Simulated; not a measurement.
C₃H₁₁AlO, charge +1, doublet, geometry from GFN2-xTB (such geometries of metal compounds can be far from the true shape) (a state made from the parent by changing its charge; the spin is typed, not shown lowest), atoms displaced at random by about 0.03 Å a coordinate; the program with HF/STO-3G, gradient.

Here is a job for the program.
Input:
```yaml
crystal:
  periodic: [false, false, false]
  atoms:
    - {symbol: Al, position_ang: [0.04568506, -0.06922411, -0.03289847]}
    - {symbol: C, position_ang: [1.27689827, 1.32655709, -0.98946577]}
    - {symbol: H, position_ang: [1.98318379, 0.78856613, -1.60122782]}
    - {symbol: H, position_ang: [1.76836409, 1.90169954, -0.25724634]}
    - {symbol: H, position_ang: [0.62355781, 1.91338523, -1.68340582]}
    - {symbol: C, position_ang: [1.20548575, -1.07144529, 1.27885725]}
    - {symbol: H, position_ang: [1.70627682, -0.34983925, 1.92928830]}
    - {symbol: H, position_ang: [1.90802265, -1.69753626, 0.71562437]}
    - {symbol: H, position_ang: [0.61020917, -1.77379919, 1.87415784]}
    - {symbol: C, position_ang: [-1.28700045, -1.11579912, -1.18281027]}
    - {symbol: H, position_ang: [-1.89937572, -0.47480689, -1.73694787]}
    - {symbol: H, position_ang: [-1.96490841, -1.71151815, -0.55439611]}
    - {symbol: H, position_ang: [-0.77430144, -1.77298058, -1.85781029]}
    - {symbol: O, position_ang: [-1.07833563, 0.92136698, 0.99653397]}
    - {symbol: H, position_ang: [-2.03446273, 0.91332149, 0.91320452]}
    - {symbol: H, position_ang: [-0.77056840, 1.54924014, 1.65249034]}
basis:
  gaussian:
    orbitals: STO-3G
hamiltonian:
  xc: hf
total_charge: 1
magnetization: {spin_polarized: true, initial_magnetization: 1}
output: {forces: true}
```

Output, abridged:

```
Functional definition: HF
522 factors; integrals over basis functions are off by at most 4.5e-5 eV
mean field evaluation 1: about -11734.7328 eV, gradient 1.5e1 eV
mean field evaluation 2: about -11734.8554 eV, gradient 1.5e1 eV
mean field evaluation 4: about -11736.7689 eV, gradient 1.7e0 eV
mean field evaluation 8: about -11736.8412 eV, gradient 1.6e-1 eV
mean field evaluation 16: about -11736.8448 eV, gradient 2.8e-5 eV
mean field evaluation 32: about -11735.0929 eV, gradient 9.3e0 eV
mean field evaluation 64: about -11735.9862 eV, gradient 4.0e-1 eV
mean field -11736.84475301 eV, -431.3210891540 hartree, gradient 2.8e-5 eV, S^2 0.780922; 2 other end points of the search recorded, 0 dependent functions left out
the calculation of the forces begins
reference -11736.84475301 eV, -431.3210891540 hartree; 25, 24 occupied and 15, 16 virtual orbitals, 522 factors
Total energy: -11736.84475301 eV, -431.3210891540 hartree
Atom 0 at     0.045685    -0.069224    -0.032898 Å, force    -2.470861    -4.384904     0.052895 eV/Å
Atom 1 at     1.276898     1.326557    -0.989466 Å, force    -0.453179     0.842336    -2.950371 eV/Å
Atom 2 at     1.983184     0.788566    -1.601228 Å, force     0.272235    -0.838841     0.113165 eV/Å
Atom 3 at     1.768364     1.901700    -0.257246 Å, force     0.509729     0.882672     1.548347 eV/Å
Atom 4 at     0.623558     1.913385    -1.683406 Å, force     0.065449    -0.747981     1.311973 eV/Å
Atom 5 at     1.205486    -1.071445     1.278857 Å, force    -0.321546     0.971684    -1.378686 eV/Å
Atom 6 at     1.706277    -0.349839     1.929288 Å, force     0.201580    -0.702328    -0.127719 eV/Å
Atom 7 at     1.908023    -1.697536     0.715624 Å, force     0.038182     0.715815     0.411276 eV/Å
Atom 8 at     0.610209    -1.773799     1.874158 Å, force    -0.214599     0.738620    -0.284717 eV/Å
Atom 9 at    -1.287000    -1.115799    -1.182810 Å, force     2.389937     1.055940     3.098407 eV/Å
Atom 10 at    -1.899376    -0.474807    -1.736948 Å, force    -1.051612     1.135145    -1.254050 eV/Å
Atom 11 at    -1.964908    -1.711518    -0.554396 Å, force     0.732055     0.285523    -0.228813 eV/Å
Atom 12 at    -0.774301    -1.772981    -1.857810 Å, force     0.109381    -0.318837    -0.267770 eV/Å
Atom 13 at    -1.078336     0.921367     0.996534 Å, force     1.599809    -0.794106    -1.362934 eV/Å
Atom 14 at    -2.034463     0.913321     0.913205 Å, force    -1.167730     0.266810     0.215220 eV/Å
Atom 15 at    -0.770568     1.549240     1.652490 Å, force    -0.238829     0.892451     1.103778 eV/Å
Dipole moment:    -0.179549     1.086346     0.341026 e Å
```
